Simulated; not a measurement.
The numbers below are computed, except where a source is named.
The neptunium ion Np+, configuration [Rn] 5f3 6d1.5 7s0.5 7p1 (fractional occupations, a model configuration).

Code: a radial shooting solver on a logarithmic mesh with Libxc functionals. Model: Dirac Kohn-Sham, BLYP, spin-unpolarised, spherical densities, finite nucleus; open shells are shared between the two j in proportion to 2j + 1; Fermi nuclear charge, rms radius 5.7436 fm.

Energy parts (eV):
part                       energy
total                  -785342.25
kinetic                 966004.38
electron-nucleus      -2029292.09
Hartree                 291248.53
exchange-correlation    -13303.08

Orbitals (lengths in bohr, moments of r in powers of bohr; r(max) is where P^2 peaks):
orbital      occ.  eigenvalue (eV)       <r^4>   <1/r>    r(max)      <r>  small-component weight
1s1/2           2        -118757.3   1.853e-07   124.8  0.007972  0.01344                1.30e-01
2s1/2           2        -22283.96  0.00002500   31.65   0.04778  0.05562                3.08e-02
2p1/2           2        -21520.80  0.00001422   31.64   0.03397  0.04494                3.10e-02
2p3/2           4        -17481.29  0.00002734   23.08   0.04303  0.05530                2.61e-02
3s1/2           2        -5655.804   0.0008884   11.51    0.1349   0.1448                1.06e-02
3p1/2           2        -5303.086   0.0007505   11.42    0.1247   0.1359                1.06e-02
3p3/2           4        -4369.777    0.001208   9.158    0.1427   0.1545                9.13e-03
3d3/2           4        -3804.037   0.0007625   9.062    0.1096   0.1332                9.02e-03
3d5/2           6        -3615.738   0.0008734   8.610    0.1144   0.1387                8.66e-03
4s1/2           2        -1460.543     0.01794   4.935    0.3000   0.3146                3.86e-03
4p1/2           2        -1300.035     0.01819   4.828    0.2957   0.3126                3.77e-03
4p3/2           4        -1055.341     0.02801   4.049    0.3305   0.3493                3.21e-03
4d3/2           4        -797.8832     0.02922   3.870    0.3181   0.3456                3.00e-03
4d5/2           6        -753.0151     0.03291   3.711    0.3280   0.3566                2.86e-03
4f5/2           6        -414.4994     0.03447   3.449    0.2783   0.3448                2.52e-03
4f7/2           8        -402.6954     0.03651   3.389    0.2826   0.3502                2.47e-03
5s1/2           2        -336.7747      0.3191   2.199    0.6217   0.6533                1.26e-03
5p1/2           2        -273.7067      0.3807   2.089    0.6387   0.6784                1.16e-03
5p3/2           4        -214.8234      0.5903   1.800    0.7105   0.7571                9.70e-04
5d3/2           4        -121.8672      0.9833   1.580    0.7655   0.8439                7.77e-04
5d5/2           6        -113.0600       1.120   1.520    0.7889   0.8714                7.35e-04
5f5/2     1.28571         -15.9801       8.799   1.015    0.9977    1.306                3.53e-04
5f7/2     1.71429         -14.9200       9.907  0.9903     1.016    1.339                3.39e-04
6s1/2           2         -60.5914       7.288  0.9395     1.312    1.423                3.16e-04
6p1/2           2         -41.8089       11.51  0.8374     1.425    1.579                2.56e-04
6p3/2           4         -31.6327       19.79  0.7171     1.612    1.804                1.98e-04
6d3/2         0.6         -10.7281       104.0  0.4894     2.136    2.612                9.21e-05
6d5/2         0.9          -9.9573       125.2  0.4661     2.230    2.735                8.37e-05
7s1/2         0.5         -11.0281       278.8  0.3594     3.137    3.517                5.28e-05
7p1/2    0.333333          -7.3022       611.9  0.2944     3.745    4.255                3.54e-05
7p3/2    0.666667          -6.1218       993.8  0.2580     4.281    4.821                2.81e-05

The highest occupied level is 7p3/2 at -6.122 eV. The electron density at the nucleus is 6.757e+06 e/bohr^3. Summed over all electrons, <r^2> = 92.47 bohr^2, which gives a Langevin (diamagnetic) susceptibility term of -73.2 x 10^-6 cm^3/mol.

Run time: the calculation behind this took 0.29 s of wall time on one thread (processor not recorded).
